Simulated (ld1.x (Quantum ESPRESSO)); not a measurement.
What one change does to a pseudopotential (radium, TM)

radium, norm-conserving Troullier–Martins (Kleinman–Bylander form), made with ld1.x (Quantum ESPRESSO) 7.5 (LDA (PZ), scalar-relativistic). Core [Rn], reference 6d0 7s1 7p0 (charge +1). Waves: 7s (bound): rc 3.70 bohr; 6d (bound, empty): rc 4.20 bohr; 7p (bound, empty): rc 3.55 bohr. Local part: the p channel. Core correction: none.

Change: wave 7p (bound): rc 3.55 bohr becomes 7p (bound): rc 4.16 bohr.

Cutoffs: the cutoffs (Ry, on a coarse ladder) from which the occupation-weighted sum of valence levels, in a spherical-Bessel basis at the reference potential, stays within 10 and 1 mRy of its value at 400 Ry; they do not see the model core or the augmentation charge, which bear on the density cutoff. Errors are all-electron minus pseudo energies relative to the spin-unpolarised reference configuration.

Problem. How do hardness, ghosts and transferability respond?

Solution. Both files are so soft that the ladder of cutoffs tells neither apart; the bound ghosts move from p, s to s; of the 9 tests that both files solve, the error grows in 0 and shrinks in 4 by more than 15 % and 0.3 meV (median size 87.9 → 75.9 meV). That the errors move this way runs against the usual rule that smaller radii transfer better.

| quantity | base | changed |
| --- | --- | --- |
| cutoff, loose | 6 Ry | 6 Ry |
| cutoff, tight | 6 Ry | 6 Ry |
| bound ghosts | s, p (extra level of the local part) | s |
| error for 6d0 7s2 7p0, meV [ΔE -5.65 eV] | +53 | +36 |
| error for 6d0 7s1.5 7p0, meV [ΔE -3.39 eV] | +19 | +15 |
| error for 6d0 7s1 7p1, meV [ΔE -3.20 eV] | +28 | +11 |
| error for 6d0 7s0 7p1, meV [ΔE 3.18 eV] | -1325 | +91 |
| error for 6d1 7s1 7p0, meV [ΔE -3.64 eV] | +144 | +135 |
| error for 6d1 7s0 7p0, meV [ΔE 1.68 eV] | +147 | +147 |
| error for 6d0.5 7s1.5 7p0, meV [ΔE -4.65 eV] | +88 | +76 |
| error for 6d0 7s1 7p0 (spin-polarised), meV [ΔE -0.14 eV] | +92 | +92 |
| error for 6d0 7s1.5 7p0 (spin-polarised), meV [ΔE -3.42 eV] | +31 | +27 |
| s: phases at 4.56 bohr within 0.05 rad from the reference energy up to (Ry; the scan ends near 5) | 1.1 | 0.5 |
| p: phases at 4.56 bohr within 0.05 rad from the reference energy up to (Ry; the scan ends near 5) | -0.3 | -0.2 |
| d: phases at 4.56 bohr within 0.05 rad from the reference energy up to (Ry; the scan ends near 5) | 0.3 | 0.2 |

Base: These tests converged, but a pseudo level misses the all-electron one widely, so the file describes the atom poorly there or has found another state: 6d0 7s0 7p1: 7p by 2.8 eV. A true bound ghost makes a file unfit for plane-wave use even where its test errors are small: the radial tests pick states by their node count and pass the ghost by.

Of two timed runs behind this, the shorter took 2.3 s of wall time and the longer 3.5 s, on one thread (processor not recorded).
